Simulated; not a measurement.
Results at the PBE0-D4/def2-TZVP geometry: HOMO–LUMO gap (PBE0/def2-TZVPP) 4.09 eV; HOMO energy (B3LYP/def2-TZVPP) -6.12 eV; HOMO–LUMO gap (B3LYP/def2-TZVPP) 3.68 eV.

Each molecule was computed in one conformer, which needn't be the lowest.

Problem. Which molecule gave them?
A. `[Br][Ag-][n+]1ccccc1`
B. `CC#[N+][Ag-][OH]`
C. `[OH2+][Ag-][Br]`
D. `C[O][Ag-][OH2+]`

Solution. A. The others give `CC#[N+][Ag-][OH]`: 5.24, -5.67, 4.79; `[OH2+][Ag-][Br]`: 4.95, -6.43, 4.39; `C[O][Ag-][OH2+]`: 4.20, -5.42, 3.69.

B3LYP here is the variant with VWN-RPA as its local correlation; programs differ in this.

Wall-clock times of runs on species here: PBE0-D4/def2-TZVP vibrational analysis (4 runs), 59 s to 2.5 min each. They ran on 2 to 4 threads of AMD EPYC 7R13 or Intel Xeon 6975P-C (where recorded), plus one NVIDIA H100 GPU for one of the runs. Some shared hosts and GPUs; development build.
